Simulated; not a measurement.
Harmonic frequencies (cm⁻¹) at PBE0-D4/def2-TZVP from the program: 8, 98, 311, 317, 416, 472, 530, 639, 787, 882, 883, 1945, 2132, 2139, 2141.

Task: Which molecule is it?
A. `C[O][Al]([F])[Cl]`
B. `O=C=[N][AlH][Cl]`
C. `[Cl][AlH][GeH3]`
D. `[CH3][Al]([SH])[Br]`

Result: C.

Wall-clock times of runs on species here: PBE0-D4/def2-TZVP vibrational analysis (4 runs), 51 s to 2.8 min each. They ran on 2 to 4 threads (processor not recorded). Development build of the program.
